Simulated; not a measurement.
Results of a calculation; reference values are marked as such.
The actinium ion Ac20+, 69 electrons, occupied as [Xe] 4f14 5d1. Code: a radial shooting solver on a logarithmic mesh with Libxc functionals. Model: scalar-relativistic Kohn-Sham, LB94 model potential, spin-polarised, spherical densities, finite nucleus; open shells are filled with parallel spins first (spin-orbit coupling, left out, can overturn this in heavy ions); Fermi nuclear charge, rms radius 5.6697 fm.

Normalised radial functions P(r) = r R(r), r in bohr:

r	5d up
0.000647	0.0000
0.0008561	0.0000
0.001133	0.0000
0.001499	0.0001
0.001983	0.0002
0.002603	0.0003
0.003444	0.0007
0.004557	0.0014
0.006029	0.0029
0.007978	0.0060
0.01047	0.0121
0.01385	0.0243
0.01833	0.0474
0.02426	0.0890
0.03209	0.1587
0.04212	0.2598
0.05574	0.3911
0.07375	0.5095
0.09758	0.5277
0.1281	0.3459
0.1695	-0.0798
0.2242	-0.5747
0.2967	-0.7605
0.3925	-0.3435
0.5152	0.4915
0.6817	1.1997
0.902	1.2406
1.193	0.7248
1.579	0.2266
2.073	0.0350
2.743	0.0019
3.629	0.0000

5d up: eigenvalue -471.02 eV, 2 radial nodes at r = 0.162, 0.443 bohr, <r> = 0.829 bohr, 90 % of the charge inside 1.18 bohr.

Cost: the run behind this needed 0.28 s of wall time on one thread (processor not recorded).
